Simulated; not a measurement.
Input (B3LYP-D3(BJ)/def2-TZVP):

Input:
```yaml
crystal:
  periodic: [false, false, false]
  atoms:
    - {symbol: Ce, position_ang: [0.44078060, -0.12666762, 0.50564919]}
    - {symbol: O, position_ang: [1.10255495, 0.32464340, -1.35501230]}
    - {symbol: O, position_ang: [-1.54932269, -0.19740827, 0.87738118]}
basis:
  gaussian:
    orbitals: def2-TZVP
hamiltonian:
  xc: b3lyp
  dispersion: d3bj
total_charge: -1
magnetization: {spin_polarized: true, initial_magnetization: 1}
relax: {f_tol: 0.002, max_steps: 150}
```

End of the output:

```
the calculation of the forces begins
reference -17028.02603720 eV, -625.7684148565 hartree; 24, 23 occupied and 131, 132 virtual orbitals, 1174 factors
relax step   5: F+E_penalty+E_count = -17028.10357983 eV  Δ(F+E_penalty+E_count) = -8.302e-5 eV  max|allowed force component| = 2.000e-4 eV/Å  Δτ_max = 0.0052 Å  (46 SCF iters, accepted)
integrals: 0.09 GiB planned
1174 factors; their error is unknown
mean field: 0.99 GiB planned
mean field evaluation 160: about -17027.0271 eV, gradient 2.1e0 eV
mean field -17028.02585962 eV, -625.7684083304 hartree, gradient 1.4e-5 eV, S^2 0.750367; 9 other end points of the search recorded, 0 dependent functions left out
the calculation of the forces begins
reference -17028.02603720 eV, -625.7684148565 hartree; 24, 23 occupied and 131, 132 virtual orbitals, 1174 factors
Total energy: -17028.10375741 eV, -625.7712710216 hartree
Atom 0 at     0.410061    -0.117867     0.471216 Å, force     0.000083    -0.000024     0.000093 eV/Å
Atom 1 at     0.999390     0.296910    -1.238020 Å, force    -0.000200    -0.000019     0.000087 eV/Å
Atom 2 at    -1.415438    -0.178476     0.794822 Å, force     0.000117     0.000043    -0.000180 eV/Å
Dipole moment:     0.019546    -0.005600     0.021910 e Å
```

The spin state was set by rule; other spins were not relaxed.
